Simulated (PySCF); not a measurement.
Isomers of C9H16.

All values: PBE0/pcSseg-1 (PySCF) at GFN2-xTB geometries, gas phase, one conformer each.

(1) Rank by the lowest Hirshfeld charge on any atom, lowest value first.
A. `[CH2:1]=[C:2]([CH3:3])[C:4](=[CH2:5])[C:6]([CH3:7])([CH3:8])[CH3:9]` with C1–C2–C4–C5 99°
B. `[CH2:1]1[CH2:2][CH2:3][C:4]2([CH2:5]1)[CH2:6][CH2:7][CH2:8][CH2:9]2` with C5–C1–C2–C3 8°, C1–C2–C3–C4 19°, C2–C3–C4–C5 -37°, C3–C4–C5–C1 42°
C. `[CH2:1]1[CH2:2][CH2:3][CH:4]([CH:5]2[CH2:6][CH2:7]2)[CH2:8][CH2:9]1` with C3–C4–C5–C6 83°, C9–C1–C2–C3 -58°, C1–C2–C3–C4 56°, C2–C3–C4–C5 72°, C4–C5–C6–C7 109°

(2) Rank by the lowest IAO charge on any atom, highest value first.
A. `[CH2:1]1[CH2:2][CH2:3][CH:4]([CH:5]2[CH2:6][CH2:7]2)[CH2:8][CH2:9]1` with C3–C4–C5–C6 83°, C9–C1–C2–C3 -58°, C1–C2–C3–C4 56°, C2–C3–C4–C5 72°, C4–C5–C6–C7 109°
B. `[CH2:1]1[CH2:2][CH2:3][C:4]2([CH2:5]1)[CH2:6][CH2:7][CH2:8][CH2:9]2` with C5–C1–C2–C3 8°, C1–C2–C3–C4 19°, C2–C3–C4–C5 -37°, C3–C4–C5–C1 42°
C. `[CH2:1]=[C:2]([CH2:3][CH3:4])[C:5](=[CH2:6])[CH2:7][CH2:8][CH3:9]` with C1–C2–C3–C4 -115°, C1–C2–C5–C6 -152°, C2–C5–C7–C8 65°, C5–C7–C8–C9 67°

(3) Rank by HOMO–LUMO gap, lowest first.
A. `[CH2:1]=[C:2]([CH3:3])/[C:4]([CH3:5])=[C:6](\[CH3:7])[CH2:8][CH3:9]` with C1–C2–C4–C5 -106°, C4–C6–C8–C9 92°
B. `CCC#CCC(C)(C)C`
C. `[CH3:1][C@H:2]1[CH2:3][C:4]12[CH2:5][CH2:6][CH2:7][CH2:8][CH2:9]2` with C1–C2–C3–C4 112°, C2–C3–C4–C5 -111°, C3–C4–C5–C6 -87°, C4–C5–C6–C7 -57°
D. `[CH2:1]=[C:2]([CH3:3])[C:4](=[CH2:5])[C:6]([CH3:7])([CH3:8])[CH3:9]` with C1–C2–C4–C5 99°
E. `[CH3:1][CH2:2][C@H:3]1[C@@H:4]2[CH2:5][CH2:6][CH2:7][C@H:8]1[CH2:9]2` with C1–C2–C3–C4 -175°
F. `[CH2:1]1[CH2:2][CH2:3][C:4]2([CH2:5]1)[CH2:6][CH2:7][CH2:8][CH2:9]2` with C5–C1–C2–C3 8°, C1–C2–C3–C4 19°, C2–C3–C4–C5 -37°, C3–C4–C5–C1 42°

Results:

(1) A (-0.120 e), C (-0.093 e), B (-0.074 e).

(2) B (-0.269 e), A (-0.298 e), C (-0.416 e).

(3) A (6.92 eV), D (7.24 eV), B (8.29 eV), C (8.76 eV), E (9.11 eV), F (9.65 eV).

All values together:

```json
{"SMILES": "C=C(C)/C=C\\C(C)(C)C", "μ (D)": "0.33", "HOMO (eV)": "-6.86", "LUMO (eV)": "0.03", "lowest IAO charge (e)": "-0.419 (C)", "highest IAO charge (e)": "+0.149 (H)", "lowest Hirshfeld charge (e)": "-0.125 (C)", "highest Hirshfeld charge (e)": "+0.046 (H)"}
{"SMILES": "CC[C@@H]1C[C@H]2CC[C@@H]1C2", "μ (D)": "0.06", "HOMO (eV)": "-8.01", "LUMO (eV)": "1.35", "lowest IAO charge (e)": "-0.416 (C)", "highest IAO charge (e)": "+0.140 (H)", "lowest Hirshfeld charge (e)": "-0.118 (C)", "highest Hirshfeld charge (e)": "+0.039 (H)"}
{"SMILES": "C1CCC(C2CC2)CC1", "μ (D)": "0.09", "HOMO (eV)": "-7.74", "LUMO (eV)": "1.47", "lowest IAO charge (e)": "-0.298 (C)", "highest IAO charge (e)": "+0.146 (H)", "lowest Hirshfeld charge (e)": "-0.093 (C)", "highest Hirshfeld charge (e)": "+0.044 (H)"}
{"SMILES": "C=C(CC)C(=C)CCC", "μ (D)": "0.25", "HOMO (eV)": "-6.65", "LUMO (eV)": "-0.61", "lowest IAO charge (e)": "-0.416 (C)", "highest IAO charge (e)": "+0.145 (H)", "lowest Hirshfeld charge (e)": "-0.122 (C)", "highest Hirshfeld charge (e)": "+0.043 (H)"}
{"SMILES": "C#CCC[C@H](C)CCC", "μ (D)": "0.68", "HOMO (eV)": "-7.65", "LUMO (eV)": "1.08", "lowest IAO charge (e)": "-0.417 (C)", "highest IAO charge (e)": "+0.198 (H)", "lowest Hirshfeld charge (e)": "-0.129 (C)", "highest Hirshfeld charge (e)": "+0.087 (H)"}
{"SMILES": "CC[C@H]1[C@@H]2CCC[C@H]1C2", "μ (D)": "0.04", "HOMO (eV)": "-7.68", "LUMO (eV)": "1.43", "lowest IAO charge (e)": "-0.415 (C)", "highest IAO charge (e)": "+0.140 (H)", "lowest Hirshfeld charge (e)": "-0.118 (C)", "highest Hirshfeld charge (e)": "+0.039 (H)"}
{"SMILES": "C=C(C)C(=C)C(C)(C)C", "μ (D)": "0.46", "HOMO (eV)": "-6.97", "LUMO (eV)": "0.28", "lowest IAO charge (e)": "-0.415 (C)", "highest IAO charge (e)": "+0.150 (H)", "lowest Hirshfeld charge (e)": "-0.120 (C)", "highest Hirshfeld charge (e)": "+0.044 (H)"}
{"SMILES": "CCC#CCC(C)(C)C", "μ (D)": "0.28", "HOMO (eV)": "-7.10", "LUMO (eV)": "1.19", "lowest IAO charge (e)": "-0.418 (C)", "highest IAO charge (e)": "+0.159 (H)", "lowest Hirshfeld charge (e)": "-0.122 (C)", "highest Hirshfeld charge (e)": "+0.052 (H)"}
{"SMILES": "C=CC(C=C)C(C)(C)C", "μ (D)": "0.32", "HOMO (eV)": "-7.29", "LUMO (eV)": "-0.05", "lowest IAO charge (e)": "-0.418 (C)", "highest IAO charge (e)": "+0.149 (H)", "lowest Hirshfeld charge (e)": "-0.123 (C)", "highest Hirshfeld charge (e)": "+0.045 (H)"}
{"SMILES": "C1CCC2(C1)CCCC2", "μ (D)": "0.05", "HOMO (eV)": "-8.38", "LUMO (eV)": "1.27", "lowest IAO charge (e)": "-0.269 (C)", "highest IAO charge (e)": "+0.135 (H)", "lowest Hirshfeld charge (e)": "-0.074 (C)", "highest Hirshfeld charge (e)": "+0.037 (H)"}
{"SMILES": "C=C(C)/C(C)=C(\\C)CC", "μ (D)": "0.55", "HOMO (eV)": "-6.44", "LUMO (eV)": "0.48", "lowest IAO charge (e)": "-0.426 (C)", "highest IAO charge (e)": "+0.151 (H)", "lowest Hirshfeld charge (e)": "-0.125 (C)", "highest Hirshfeld charge (e)": "+0.044 (H)"}
{"SMILES": "C[C@H]1CC12CCCCC2", "μ (D)": "0.11", "HOMO (eV)": "-7.26", "LUMO (eV)": "1.50", "lowest IAO charge (e)": "-0.416 (C)", "highest IAO charge (e)": "+0.143 (H)", "lowest Hirshfeld charge (e)": "-0.116 (C)", "highest Hirshfeld charge (e)": "+0.042 (H)"}
```

Conformers: `[CH2:1]=[C:2]([CH3:3])/[CH:4]=[CH:5]\[C:6]([CH3:7])([CH3:8])[CH3:9]` with C1–C2–C4–C5 -70°; `[CH3:1][CH2:2][C@@H:3]1[CH2:4][C@H:5]2[CH2:6][CH2:7][C@@H:8]1[CH2:9]2` with C1–C2–C3–C4 -68°; `[CH2:1]1[CH2:2][CH2:3][CH:4]([CH:5]2[CH2:6][CH2:7]2)[CH2:8][CH2:9]1` with C3–C4–C5–C6 83°, C9–C1–C2–C3 -58°, C1–C2–C3–C4 56°, C2–C3–C4–C5 72°, C4–C5–C6–C7 109°; `[CH2:1]=[C:2]([CH2:3][CH3:4])[C:5](=[CH2:6])[CH2:7][CH2:8][CH3:9]` with C1–C2–C3–C4 -115°, C1–C2–C5–C6 -152°, C2–C5–C7–C8 65°, C5–C7–C8–C9 67°; `[CH:1]#[C:2][CH2:3][CH2:4][C@H:5]([CH3:6])[CH2:7][CH2:8][CH3:9]` with C2–C3–C4–C5 59°, C3–C4–C5–C6 -174°, C4–C5–C7–C8 58°, C5–C7–C8–C9 177°; `[CH3:1][CH2:2][C@H:3]1[C@@H:4]2[CH2:5][CH2:6][CH2:7][C@H:8]1[CH2:9]2` with C1–C2–C3–C4 -175°; `[CH2:1]=[C:2]([CH3:3])[C:4](=[CH2:5])[C:6]([CH3:7])([CH3:8])[CH3:9]` with C1–C2–C4–C5 99°; `[CH2:1]=[CH:2][CH:3]([CH:4]=[CH2:5])[C:6]([CH3:7])([CH3:8])[CH3:9]` with C1–C2–C3–C4 -123°, C2–C3–C4–C5 121°; `[CH2:1]1[CH2:2][CH2:3][C:4]2([CH2:5]1)[CH2:6][CH2:7][CH2:8][CH2:9]2` with C5–C1–C2–C3 8°, C1–C2–C3–C4 19°, C2–C3–C4–C5 -37°, C3–C4–C5–C1 42°; `[CH2:1]=[C:2]([CH3:3])/[C:4]([CH3:5])=[C:6](\[CH3:7])[CH2:8][CH3:9]` with C1–C2–C4–C5 -106°, C4–C6–C8–C9 92°; `[CH3:1][C@H:2]1[CH2:3][C:4]12[CH2:5][CH2:6][CH2:7][CH2:8][CH2:9]2` with C1–C2–C3–C4 112°, C2–C3–C4–C5 -111°, C3–C4–C5–C6 -87°, C4–C5–C6–C7 -57°.

Timing: 12 timed runs behind this (PBE0/pcSseg-1 NMR shielding; inputs of 25 atoms) took 40 to 88 s of wall time each (median 52 s), on one thread of Arm Neoverse V1 (where recorded). Some hosts were shared with other jobs, which can slow a run.
